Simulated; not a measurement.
C3H6OSi, SMILES C1=C[SiH2]CO1.

The structure is a stationary point at PBE0-D3(BJ)/def2-SVP. The structure was generated by enumeration, and PubChem lists no compound with its InChIKey, so it may never have been made. The values are those of a single conformer.

Two levels are set side by side: PBE/def2-SVPD and CAM-B3LYP/def2-SVPD. Energy differences of separate SCF runs at the same geometry; the states with an electron removed or added have multiplicity 2 and 2. Differences are taken from unrounded values.

```json
[
 {"quantity": "vertical ionisation energy (eV)", "PBE": "8.64"},
 {"quantity": "vertical singlet–triplet gap (eV)", "PBE": "4.05"}
]
```

**Question.** These are the PBE values. What does CAM-B3LYP give? (Estimate from the structure and the level; the computed values follow.)

**Answer.** 
```json
[
 {"quantity": "vertical ionisation energy (eV)", "CAM-B3LYP": "8.87", "PBE minus CAM-B3LYP": "-0.23"},
 {"quantity": "vertical singlet–triplet gap (eV)", "CAM-B3LYP": "4.06", "PBE minus CAM-B3LYP": "-0.01"}
]
```
